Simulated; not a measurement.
Reactions of GaH$_{6}$OPSi (`OP[SiH2][GaH2]`).

Computed with an electronic-structure code on PBE0-D4/def2-TZVP structures; ΔE is electronic, products minus reactants. CCSD(T)/CBS adds triple-zeta CCSD(T) − MP2 to the extrapolated MP2 energy (def2 sets, frozen cores). DFT in def2-TZVPP. B3LYP here is the variant with VWN-RPA as its local correlation; programs differ in this. Elements past krypton have def2 core potentials. For Ga, Sb, Se outer-core shells are correlated without core-valence functions, which leaves a few kJ/mol of doubt a bond. Scalar relativity is left out up to krypton. Each species was taken in one conformer, which may not be the lowest. Close contacts that the SMILES don't draw, and that count in the energies: Ga···O 2.19 Å in `OP[SiH2][GaH2]`; Ga···S 2.70 Å in `N[SiH](S)[GaH2]`.

```json
{"reaction": "`OP[SiH2][GaH2]` + `N[SiH](O)S` → `O[SiH2]PO` + `N[SiH](S)[GaH2]`", "PBE-D4 (kcal/mol)": "11.8", "B3LYP-D4 (kcal/mol)": "13.8"}
{"reaction": "`OP[SiH2][GaH2]` + `[SiH3]CS` → `[SiH3]C[S][GaH2]` + `OP[SiH3]`", "PBE-D4 (kcal/mol)": "-10.0", "B3LYP-D4 (kcal/mol)": "-12.1"}
{"reaction": "`OP[SiH2][GaH2]` + `NB1CS1` → `[GaH2][NH]B1CS1` + `OP[SiH3]`", "PBE-D4 (kcal/mol)": "3.2", "B3LYP-D4 (kcal/mol)": "-0.2"}
{"reaction": "`OP[SiH2][GaH2]` + `C[SiH2][S][SbH2]` → `O[PH][SbH2]` + `C[SiH2]S[SiH2][GaH2]`", "PBE-D4 (kcal/mol)": "-0.8", "B3LYP-D4 (kcal/mol)": "-0.9"}
{"reaction": "`OP[SiH2][GaH2]` + `[SiH3]C[SeH]` → `[SiH3][CH2][GaH2]` + `OP[SiH2][SeH]`", "PBE-D4 (kcal/mol)": "-12.3", "B3LYP-D4 (kcal/mol)": "-13.9"}
```

Q: Give the CCSD(T)/CBS values in the same order. (An estimate is asked.)

A: The calculation gave: 14.7, -11.4, -0.6, 0.4, -14.6 kcal/mol.

Largest T1 diagnostic: 0.014, for `OP[SiH2][GaH2]`.

Wall times of runs on species here (7 to 14 atoms): PBE-D4/def2-TZVPP single point (15 runs), 1.9 to 14 s each on 2 to 4 threads, plus one NVIDIA H100 GPU for one of the runs; PBE0-D4/def2-TZVP vibrational analysis (13 runs), 37 s to 5.1 min each on 2 to 4 threads, plus one NVIDIA H100 GPU for 4 of the runs. They ran on various AMD EPYC, Arm Neoverse and Intel Xeon processors. The hosts and some GPUs were shared, so the times are rough. The program was a development build.
